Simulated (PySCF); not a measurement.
C4H10B, charge +1, singlet, geometry from GFN2-xTB (a state made from the parent by changing its charge), with bond 7-1 at 1.6 times its length. Base run: PBE0/STO-3G (PySCF).

The PySCF input:
```python
from pyscf import gto, scf, dft

mol = gto.M(
    atom='''
C     2.55840311   -0.08190363    0.34384352
C     1.34315519    0.10616801   -0.61063725
B    -0.00011712    0.05046448    0.00459779
C    -1.34337347   -0.01211733    0.61920615
C    -2.55814294   -0.03019330   -0.35405660
H     2.51946578   -1.04999294    0.83293452
H     4.02334492    0.01326501   -0.58408925
H     2.57696127    0.69404291    1.10247809
H     1.48421289    1.06484087   -1.13195601
H     1.42909721   -0.65663692   -1.39929876
H    -1.48862428    0.83589983    1.30513126
H    -1.42547220   -0.90527514    1.25699397
H    -3.47375237   -0.08071644    0.22671747
H    -2.51495455   -0.89376601   -1.01002913
H    -2.58059119    0.86998213   -0.95998079
''',
    basis='sto-3g',
    charge=1,
    verbose=4,
)

mf = dft.RKS(mol)
mf.xc = 'pbe0'
mf.kernel()
mf.analyze()
```

The base run was repeated with changes; each row names its change, and settings that it needs were set with it.

| change | ΔE vs base (mEh) | SCF cycles | outcome |
|---|---|---|---|
| base | 0.000 | 9 | converged |
| level_shift = 0.5 (with mf.max_cycle = 100) | 0.000 | 22 | converged |
| conv_tol = 1e-4 | 0.000 | 6 | converged |
| conv_tol_grad = 1e-7 | 0.000 | 12 | converged |
| DIIS = EDIIS | - | 50 | not converged |
| diis_space = 20 | 0.000 | 9 | converged |
| diis = off; damp = 0.6 (with mf.diis_start_cycle = 200; with mf.max_cycle = 150) | 0.000 | 19 | converged |
| level_shift = 0.1 (with mf.max_cycle = 100) | 0.000 | 9 | converged |
| init_guess = 1e | 0.000 | 13 | converged |
| level_shift = 0.3 (with mf.max_cycle = 100) | 0.000 | 15 | converged |
| diis = off (with mf.max_cycle = 100) | - | 100 | not converged |
| solver = newton | 0.000 | - | converged |
| conv_tol = 1e-12 | 0.000 | 11 | converged |
